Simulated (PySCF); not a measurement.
Electronic absorption of 2-methyl-1,3-dithiane

Species: 2-methyl-1,3-dithiane, C₅H₁₀S₂.
SMILES: `CC1SCCCS1`

Method: TDDFT CAM-B3LYP/def2-SVPD, vertical, gas phase, core orbitals frozen in the response (PySCF 2.14.0, density-fitted response routines). One conformer (not necessarily the lowest) at the GFN2-xTB geometry, without solvent, vibrations or thermal averaging.

| state | E (eV) | E (hartree) | f | symmetry | main configurations (H = HOMO, L = LUMO) |
| --- | --- | --- | --- | --- | --- |
| S1 | 5.17 | 0.1902 | 0.0086 | A″ | H→L (39%), H→L+1 (29%) |
| S2 | 5.53 | 0.2032 | 0.0003 | – | H→L+3 (33%), H-1→L (22%), H-1→L+1 (16%) |
| S3 | 5.90 | 0.2167 | 0.023 | A″ | H→L+1 (56%), H→L (29%) |
| S4 | 6.20 | 0.2277 | 0.0001 | – | H→L+2 (70%), H→L (16%) |
| S5 | 6.21 | 0.2283 | 0.036 | A′ | H→L+4 (60%), H-1→L (16%), H-1→L+2 (8%) |
| S6 | 6.51 | 0.2391 | 0.014 | A′ | H→L+3 (41%), H-1→L+1 (39%) |
| S7 | 6.75 | 0.2482 | 0.034 | A″ | H→L+5 (61%), H-1→L+3 (12%), H→L+2 (9%) |
| S8 | 6.81 | 0.2504 | 0.033 | A′ | H-1→L (43%), H→L+6 (26%), H-1→L+2 (16%) |

Triplets, Tamm–Dancoff:

```
state  E (eV)  λ (nm)  main configurations (H = HOMO, L = LUMO)
   T1    4.72   262.7        H→L (34%), H→L+1 (24%), H→L+5 (9%)
   T2    5.11   242.8   H→L+3 (27%), H-1→L (20%), H-1→L+1 (16%)
   T3    5.63   220.3    H→L+4 (38%), H-1→L+2 (15%), H→L+6 (9%)
```

The lowest singlet comes at 240 nm (499 kJ/mol) in the ultraviolet; it is weak; its leading configuration is HOMO→LUMO (39%). The largest oscillator strength of a single state is 0.036. Löwdin shares by element: HOMO sulfur 79%, carbon 9% or more; LUMO sulfur 44%, carbon 12% or more (atoms not listed hold the other 44%). Weighted by f, the mean energy of these states is 6.39 eV. Orbital energies (eV): HOMO-3 -10.11, HOMO-2 -9.76, HOMO-1 -8.13, HOMO -7.42, LUMO 1.07, LUMO+1 1.20, LUMO+2 1.50. The listed states span 1.64 eV. Symmetry labels in Cs follow from the direction of the transition dipole and are given only for states with f of 0.002 or more. Singlets were solved by full linear response, triplets in the Tamm–Dancoff approximation.

Time: 62 s of wall time. Hardware: an Arm Neoverse V2 with one thread, shared host.
